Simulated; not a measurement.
Consider the redistribution: `C[Si](C)(C)N` + `O=C[SiH](O)S` → `C[Si](C)(N)O` + `C[SiH](S)C=O`.

Program: an electronic-structure code. Geometries: PBE0-D4/def2-TZVP. ΔE: electronic, gas phase. CCSD(T)/CBS adds triple-zeta CCSD(T) − MP2 to the extrapolated MP2 energy (def2 sets, frozen cores). DFT in def2-TZVPP. B3LYP here is the variant with VWN-RPA as its local correlation; programs differ in this. Each species was taken in one conformer, which may not be the lowest.

```csv
level,ΔE (kJ/mol),difference from CCSD(T)/CBS
B3LYP-D4,-15.7,-0.6
ωB97X-V,-15.4,-0.3
B2PLYP,-15.7,-0.6
PBE0,-16.2,-1.1
B3LYP,-16.5,-1.4
MP2/def2-TZVPP,-14.6,0.5
CCSD/def2-TZVPP,-15.7,-0.6
HF/def2-QZVPP,-18.6,-3.5
HF/CBS(def2),-18.6,-3.5
CCSD/CBS(def2),-15.9,-0.8
CCSD(T)/CBS,-15.1,0
```

Largest T1 diagnostic among the species: 0.014.

In def2-TZVPP, CCSD(T) changes the Hartree–Fock value by +3.8 kJ/mol (the triples alone add +0.8 kJ/mol) and MP2 changes it by +4.1 kJ/mol.

CCSD(T)/CBS has its own doubt, a few kJ/mol and more with outer-core shells, so smaller differences from it don't rank the levels.

Wall time of a run on species here: PBE0-D4/def2-TZVP vibrational analysis, 2.5 min. It ran on 8 threads of Arm Neoverse V2. Shared host; development build.
